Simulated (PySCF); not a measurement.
PySCF input:

```python
from pyscf import gto, scf, dft

mol = gto.M(
    atom='''
    B     0.00000000    0.00000000    0.00000000
    H     0.00000000    0.00000000    1.17438077
    H    -0.00000000   -0.00000000   -1.17438077
    ''',
    basis='def2-tzvpd',
    charge=1,
    spin=0,
    verbose=4,
)

mf = dft.RKS(mol, xc='tpssh').density_fit(auxbasis='def2-universal-jkfit')
mf.grids.level = 3
mf.conv_tol = 1e-9
mf.max_cycle = 100
mf.max_memory = 1500
mf.kernel()
if not mf.converged:
    mf = mf.newton()
    mf.kernel(mf.make_rdm1())
mf.analyze()
```

**Question.** What final total energy does it print?

**Answer.** -25.64395 Eh (TPSSh/def2-TZVPD).
